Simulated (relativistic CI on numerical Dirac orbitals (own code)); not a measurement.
Inner-shell lines of Er XXXVIII

Computed by Dirac-Coulomb-Breit CI, orbitals from a KLI potential per configuration, a model potential for QED, unscaled Slater integrals (own radial code, finite nucleus).

CI space (outside the closed core [Ne] 3s2 3d10): 3p⁶4s²4p, 3p⁵4s²4p4d, 3p⁵4s²4p5s, 3p⁵4s²4p5d, 3p⁶4s4p², 3p⁵4s4p²5s. Levels of other configurations are missing.

The table holds the strongest lines. The upper levels have an inner-shell vacancy. Auger decay, open to those above the ionisation limit, is not computed, and radiative decays to configurations outside the model are missing too. Absolute energies can be off by a few tenths of a per cent, so close lines can change order. LS names give the leading component, which can be well under half, for lower levels too. Brackets number the levels in order of energy.

```csv
λ (Å),Upper,Lower,A (s⁻¹),gA (s⁻¹)
6.65555,3p⁵4s²4p4d ⁴D5/2 [37],3p⁶4s²4p ²P°3/2 [2],4.96e+12,2.98e+13
6.64722,3p⁵4s²4p4d ²D5/2 [39],3p⁶4s²4p ²P°3/2 [2],1.88e+13,1.13e+14
6.63188,3p⁵4s²4p4d ²P3/2 [41],3p⁶4s²4p ²P°3/2 [2],3.12e+13,1.25e+14
6.63147,3p⁵4s²4p4d ²D3/2 [20],3p⁶4s²4p ²P°1/2 [1],1.07e+13,4.26e+13
6.62627,3p⁵4s²4p4d ²D3/2 [22],3p⁶4s²4p ²P°1/2 [1],4.87e+13,1.95e+14
6.62578,3p⁵4s²4p4d ²P1/2 [23],3p⁶4s²4p ²P°1/2 [1],6.35e+13,1.27e+14
6.62315,3p⁵4s²4p4d ²D5/2 [43],3p⁶4s²4p ²P°3/2 [2],3.31e+13,1.98e+14
6.62189,3p⁵4s²4p4d ²P1/2 [44],3p⁶4s²4p ²P°3/2 [2],3.63e+13,7.25e+13
6.61486,3p⁵4s²4p4d ²D3/2 [45],3p⁶4s²4p ²P°3/2 [2],1.34e+13,5.38e+13
6.59033,3p⁵4s²4p4d ²D3/2 [47],3p⁶4s²4p ²P°3/2 [2],1.72e+13,6.87e+13
6.58986,3p⁵4s²4p4d ²S1/2 [48],3p⁶4s²4p ²P°3/2 [2],2.52e+13,5.03e+13
6.57819,3p⁵4s²4p4d ²D5/2 [50],3p⁶4s²4p ²P°3/2 [2],4.88e+12,2.93e+13
6.03184,3p⁵4s²4p4d ²D3/2 [54],3p⁶4s²4p ²P°1/2 [1],2.73e+13,1.09e+14
6.02818,3p⁵4s²4p4d ²P3/2 [62],3p⁶4s²4p ²P°3/2 [2],1.27e+13,5.09e+13
6.01477,3p⁵4s²4p4d ⁴D3/2 [65],3p⁶4s²4p ²P°3/2 [2],1.38e+13,5.52e+13
6.01183,3p⁵4s²4p4d ²D5/2 [66],3p⁶4s²4p ²P°3/2 [2],2.15e+13,1.29e+14
6.01177,3p⁵4s²4p4d ⁴P1/2 [67],3p⁶4s²4p ²P°3/2 [2],2.80e+13,5.60e+13
6.00349,3p⁵4s²4p4d ²P1/2 [55],3p⁶4s²4p ²P°1/2 [1],2.89e+13,5.79e+13
5.36981,3p⁵4s4p²5s ⁴D°7/2 [113],3p⁶4s4p² ²D5/2 [5],2.87e+12,2.29e+13
5.36933,3p⁵4s4p²5s ⁴D°5/2 [95],3p⁶4s4p² ⁴P3/2 [4],3.76e+12,2.26e+13
5.36799,3p⁵4s²4p5s ²D5/2 [83],3p⁶4s²4p ²P°3/2 [2],3.83e+12,2.30e+13
5.06736,3p⁵4s²4p5d ²D3/2 [106],3p⁶4s²4p ²P°1/2 [1],9.79e+12,3.92e+13
5.06522,3p⁵4s²4p5d ²P1/2 [109],3p⁶4s²4p ²P°1/2 [1],3.40e+13,6.79e+13
5.06516,3p⁵4s²4p5d ²D3/2 [110],3p⁶4s²4p ²P°1/2 [1],2.39e+13,9.54e+13
5.06348,3p⁵4s²4p5d ²P3/2 [153],3p⁶4s²4p ²P°3/2 [2],2.81e+13,1.12e+14
5.0632,3p⁵4s²4p5d ²D5/2 [155],3p⁶4s²4p ²P°3/2 [2],2.38e+13,1.43e+14
5.06059,3p⁵4s²4p5d ²S1/2 [157],3p⁶4s²4p ²P°3/2 [2],3.43e+13,6.86e+13
5.05285,3p⁵4s²4p5d ²D5/2 [163],3p⁶4s²4p ²P°3/2 [2],4.51e+12,2.70e+13
5.0273,3p⁵4s²4p5d ²D5/2 [170],3p⁶4s²4p ²P°3/2 [2],3.80e+12,2.28e+13
4.69237,3p⁵4s²4p5d ²D3/2 [191],3p⁶4s²4p ²P°1/2 [1],1.05e+13,4.21e+13
4.69193,3p⁵4s²4p5d ⁴D3/2 [211],3p⁶4s²4p ²P°3/2 [2],7.68e+12,3.07e+13
4.69075,3p⁵4s²4p5d ²P1/2 [192],3p⁶4s²4p ²P°1/2 [1],1.64e+13,3.29e+13
4.68776,3p⁵4s²4p5d ²D5/2 [215],3p⁶4s²4p ²P°3/2 [2],1.48e+13,8.88e+13
4.68715,3p⁵4s²4p5d ⁴D3/2 [216],3p⁶4s²4p ²P°3/2 [2],8.55e+12,3.42e+13
4.6843,3p⁵4s²4p5d ⁴D1/2 [218],3p⁶4s²4p ²P°3/2 [2],1.28e+13,2.56e+13
```

Time and hardware: the run behind this took 0.42 s (wall time) on one thread (processor not recorded).
